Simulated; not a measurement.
Reactions of `C[SiH2][AsH2]`.

Computed with an electronic-structure code on PBE0-D4/def2-TZVP structures; ΔE is electronic, products minus reactants. CCSD(T)/CBS adds triple-zeta CCSD(T) − MP2 to the extrapolated MP2 energy (def2 sets, frozen cores). This one scheme is used for every species. DFT in def2-TZVPP. No spin–orbit coupling; open shells (•) take unrestricted orbitals. For As, Ge, Se outer-core shells are correlated without core-valence functions, which leaves a few kJ/mol of doubt a bond. Scalar relativity is left out up to krypton. One conformer a species, not always the lowest.

```
                                                                     reaction  CCSD(T)/CBS(def2) (kcal/mol)
                          `C[SiH2][AsH2]` + `BSBC` → `CBS[SiH2]C` + `B[AsH2]`                           5.1
                                     `C[SiH2][AsH2]` → `[AsH2]`• + `C[SiH2]`•                          71.6
        `C[SiH2][AsH2]` + `C[Se][SiH2]Cl` → `C[Se][AsH2]` + `C[SiH2][SiH2]Cl`                             ?
                            `C[SiH2][AsH2]` + `BC#C` → `C#CB[SiH2]C` + arsine                          11.0
  `C[SiH2][AsH2]` + `O=C([SiH3])C(F)F` → `O=C([SiH3])[AsH2]` + `C[SiH2]C(F)F`                          14.0
                                  `C[SiH2][AsH2]` + H₂ → `[SiH3][AsH2]` + CH₄                          -6.1
                `C[SiH2][AsH2]` + `CC(=N)BO` → `C/N=C(\C)BO` + `[SiH3][AsH2]`                          15.6
        `C[SiH2][AsH2]` + `C[O][GeH2][OH]` → `CO[AsH2]` + `C[SiH2][GeH2][OH]`                             ?
                                            `C[SiH2][AsH2]` → `[SiH3]C[AsH2]`                             ?
`C[SiH2][AsH2]` + `[SiH3]C1=C[SiH2]1` → `C[SiH2]C1=C[SiH2]1` + `[SiH3][AsH2]`                          -0.5
```

Problem. Fill in the missing values. (Best estimate.)

Solution. Computed: `C[SiH2][AsH2]` + `C[Se][SiH2]Cl` → `C[Se][AsH2]` + `C[SiH2][SiH2]Cl`: +15.9 kcal/mol; `C[SiH2][AsH2]` + `C[O][GeH2][OH]` → `CO[AsH2]` + `C[SiH2][GeH2][OH]`: +20.1 kcal/mol; `C[SiH2][AsH2]` → `[SiH3]C[AsH2]`: +14.2 kcal/mol.

Largest T1 diagnostic: 0.015, for `O=C([SiH3])[AsH2]`.

Wall-clock times of runs on species here (2 to 14 atoms): PBE0-D4/def2-TZVPP single point (26 runs), 0.05 to 11 s each on 2 to 4 threads; PBE0-D4/def2-TZVP relaxation (26 runs), 0.15 s to 4 min each on 2 to 4 threads; CCSD(T)/def2-TZVPP single point (26 runs), 0.1 s to 12 min each on 2 to 4 threads, plus one NVIDIA H100 GPU for one of the runs; PBE0-D4/def2-TZVP vibrational analysis (19 runs), 0.15 s to 7.8 min each on 2 to 4 threads. They ran on various AMD EPYC, Arm Neoverse and Intel Xeon processors (where recorded). Some hosts and some GPUs were shared, and the program was a development build.
